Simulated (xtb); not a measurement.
Species: [Au(H2O)(H)] (charge 0, multiplicity 1).

Question: Give a relaxed geometry from GFN2-xTB (xtb).

Answer: This is not unique; one that fits is the end point of this relaxation (other conformers can exist).
Cartesian coordinates (Å) in one orientation:
```xyz
5

Au     0.056    -0.092    -0.074
O     -0.680     1.538     1.390
H     -1.052     1.095     2.157
H     -1.387     2.008     0.940
H      0.505    -1.099    -1.005
```
